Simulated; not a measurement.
Values are calculated unless marked as measured or tabulated.
All-electron atom: Lr XCIV in [Ne]. Level of theory: scalar-relativistic Kohn-Sham, exchange-only LDA, spin-polarised, spherical densities, point nucleus (a radial shooting solver on a logarithmic mesh with Libxc functionals).

Radial electron density D(r) = 4 pi r^2 rho(r):

r (bohr),D(r) (e/bohr)
0.000489,17.55
0.0005878,21.91
0.0007065,27.23
0.0008493,33.66
0.001021,41.37
0.001227,50.46
0.001475,61.00
0.001787,73.52
0.002148,86.78
0.002582,100.9
0.003104,115.1
0.003731,128.5
0.004485,139.8
0.00539,147.6
0.006479,150.7
0.007788,148.3
0.009362,140.9
0.01125,130.7
0.01353,121.4
0.01639,117.7
0.0197,123.5
0.02368,138.4
0.02846,156.8
0.03421,168.6
0.04113,163.6
0.04943,137.8
0.05942,97.67
0.07142,56.24
0.08585,25.32
0.1032,8.511
0.124,2.021
0.1491,0.3171

D(r) has 2 maxima, at r = 0.00658, 0.0359 bohr, and minima at 0.0161 bohr, inside which lie 1.94 electrons.

The calculation behind this took 0.09 s (wall time) on one thread (processor not recorded).
